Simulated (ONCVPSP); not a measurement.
# Logarithmic derivatives: Cr, ONCV

| Item | Value |
| --- | --- |
| Element | Cr |
| Generator | ONCVPSP 4.0.1 |
| Type | optimised norm-conserving Vanderbilt (ONCV) |
| Functional | PBEsol |
| Relativity | scalar-relativistic |
| Frozen core | [Ne] |
| Valence charge | 14 |
| Reference configuration | 3s2 3p6 3d5 4s0.75 4p0.25 |
| Partial waves | 3s+4s: rc 1.50 bohr, ncon 4, nbas 9, qcut 8.4 1/bohr, 2 projectors; 3p+4p: rc 1.65 bohr, ncon 3, nbas 6, qcut 10.5 1/bohr, 2 projectors; 3d: rc 1.20 bohr, ncon 4, nbas 8, qcut 11 1/bohr, local |
| Local potential | the d channel |
| Core correction | polynomial model core, fcfact 0.2 |

The phase is arctan(r·R′/R) of the radial function R(r), unwrapped; energies in Ha, scanned from -4 to 5 Ha. A pole is an energy at which the radial function vanishes at the test radius. The pseudo phase is shifted by a multiple of π to meet the all-electron one at the reference energy, and phase errors are pseudo minus all-electron; the curves can meet again beyond the range given. Levels narrower than the energy grid can be missing from the lists of poles.

| channel | radius (bohr) | reference energy (Ha) | poles, all-electron | poles, pseudo | unbroken range about the reference energy with phases within 0.05 rad | phase error 1 Ha above the reference energy (rad) |
| --- | --- | --- | --- | --- | --- | --- |
| s | 1.52 | -0.16 | -2.25 | -2.25 | the whole range | +0.001 |
| p | 1.67 | -0.04 | -1.33 | -1.33 | the whole range | -0.000 |
| d | 1.22 | -0.12 | 1.69 | 1.86 | below 2.7 | +0.010 |

Phases in the d channel:

| E (Ha) | all-electron | pseudo |
| --- | --- | --- |
| -3.98 | 1.131 | 1.143 |
| -3.74 | 1.108 | 1.121 |
| -3.50 | 1.081 | 1.095 |
| -3.26 | 1.050 | 1.065 |
| -3.02 | 1.013 | 1.029 |
| -2.78 | 0.968 | 0.986 |
| -2.54 | 0.913 | 0.933 |
| -2.30 | 0.845 | 0.867 |
| -2.06 | 0.757 | 0.782 |
| -1.82 | 0.644 | 0.670 |
| -1.58 | 0.493 | 0.521 |
| -1.34 | 0.293 | 0.321 |
| -1.10 | 0.040 | 0.064 |
| -0.86 | -0.251 | -0.235 |
| -0.62 | -0.538 | -0.531 |
| -0.38 | -0.784 | -0.782 |
| -0.14 | -0.976 | -0.976 |
| 0.10 | -1.123 | -1.122 |
| 0.34 | -1.235 | -1.232 |
| 0.58 | -1.322 | -1.317 |
| 0.82 | -1.393 | -1.384 |
| 1.06 | -1.452 | -1.439 |
| 1.30 | -1.502 | -1.486 |
| 1.54 | -1.546 | -1.525 |
| 1.78 | -1.585 | -1.560 |
| 2.02 | -1.622 | -1.592 |
| 2.26 | -1.657 | -1.621 |
| 2.50 | -1.691 | -1.648 |
| 2.74 | -1.726 | -1.674 |
| 2.98 | -1.761 | -1.699 |
| 3.22 | -1.799 | -1.724 |
| 3.46 | -1.839 | -1.750 |
| 3.70 | -1.884 | -1.776 |
| 3.94 | -1.935 | -1.803 |
| 4.18 | -1.996 | -1.831 |
| 4.42 | -2.068 | -1.862 |
| 4.66 | -2.157 | -1.896 |
| 4.90 | -2.270 | -1.934 |

Cost: the ONCVPSP run behind this needed 4.9 s on one thread (processor not recorded).
